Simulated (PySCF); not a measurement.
Molecule: `BrC1CCCCC1`, C6H11Br.

Atoms are numbered as in `[Br:1][CH:2]1[CH2:3][CH2:4][CH2:5][CH2:6][CH2:7]1`. Hydrogens are named by the atom that carries them. Ha(C3), Ha(C4), Ha(C5), Ha(C6), Ha(C7) are cis to Br1 on the ring; Hb(C3), Hb(C4), Hb(C5), Hb(C6), Hb(C7) are trans to Br1 on the ring.

Geometry PBE0-D3(BJ)/def2-SVP throughout; GIAO in PySCF, gas phase, one conformer, non-relativistic; equivalent atoms averaged; basis pcSseg-1.

**Question.** How do the absolute shieldings σ depend on the functional? (a selection of nuclei; ppm; last column core-seconds on shared hosts with different chips, so compare them loosely)

**Answer.** 
```
functional                    kind     Br1     C2  C3/C7     C5  C4/C6  H(C2)  Ha(C3)/Ha(C7)  Hb(C4)/Hb(C6)  Hb(C5)  core-s
        HF            Hartree–Fock  2449.8  134.8  157.8  166.1  171.6  27.68          29.92          30.49   30.76      24
       LDA                     LDA  2103.8  112.0  140.2  150.7  157.6  26.11          28.82          29.44   29.66      38
       PBE                     GGA  2125.8  113.8  140.3  149.6  156.0  26.64          29.24          29.84   30.03      50
       KT2                     GGA  2180.4  118.6  143.2  152.8  159.1  26.53          29.20          29.81   29.97      46
      PBE0           global hybrid  2224.8  121.3  147.0  156.2  162.2  26.90          29.38          29.96   30.18      26
  mPW1PW91           global hybrid  2220.9  120.2  146.2  155.4  161.3  26.96          29.44          30.02   30.24      57
     B97-2           global hybrid  2209.0  120.3  146.4  155.3  161.0  27.01          29.48          30.07   30.27      36
 CAM-B3LYP  range-separated hybrid  2201.5  120.2  144.8  154.1  160.3  27.11          29.49          30.04   30.26      54
   wB97X-D  range-separated hybrid  2228.1  123.7  147.8  157.1  162.8  27.18          29.56          30.10   30.35      34
   LC-wPBE  range-separated hybrid  2252.8  131.9  154.4  163.4  168.7  27.32          29.57          30.08   30.34      69
```

**Question.** Which nucleus among those listed moves most, in ppm?

**Answer.** Br1 (bromine bonded to C): from 2103.8 ppm with LDA to 2449.8 ppm with HF. The smallest spread is 1.05 ppm, at Hb(C4)/Hb(C6). Proton shifts span only some 12 ppm, so a few tenths of a ppm matter as much there as several ppm in carbon.

Relativistic effects, spin–orbit coupling among them, are left out; they matter for Br and for the light atoms bonded to it.
